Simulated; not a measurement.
All-electron atom: Fl I in [Rn] 5f14 6d10 7s2 7p2 (a chosen configuration; the ground configuration is not known). Calculated with a radial shooting solver on a logarithmic mesh with Libxc functionals: scalar-relativistic Kohn-Sham, exchange-only r2SCAN, spin-unpolarised, spherical densities, finite nucleus; meta-GGA in the generalised Kohn-Sham scheme; Fermi nuclear charge, rms radius 6.1 fm (estimated from 0.836 A^(1/3) + 0.57 fm).

Unscreened Slater integrals over Kohn-Sham orbitals (cm^-1).

integral    value
F0(7p,7p)   53285
F2(7p,7p)   27597
F0(7p,7s)   64492
G1(7p,7s)   27867
F0(7p,6d)   67709
F2(7p,6d)   20424
G1(7p,6d)  8907.4
G3(7p,6d)  6944.3
F0(7p,6p)   69574
F2(7p,6p)   13962
G0(7p,6p)  1969.9
G2(7p,6p)  2729.2
F0(7s,7s)   91094
F0(7s,6d)  103450
G2(7s,6d)   34579
F0(7s,6p)  110710
G1(7s,6p)   13183
F0(6d,6d)  128490
F2(6d,6d)   68328
F4(6d,6d)   45918
F0(6d,6p)  146470
F2(6d,6p)   72761
G1(6d,6p)   82551
G3(6d,6p)   52148
F0(6p,6p)  177610
F2(6p,6p)   97357

Derived for the open shells (J is the average intra-shell exchange parameter used in DFT+U). 7p: J = F2/5 = 5519 cm^-1.

Time and hardware: the calculation behind this took 0.18 s of wall time on one thread of Intel Xeon Platinum 8375C. The host was shared with other jobs.
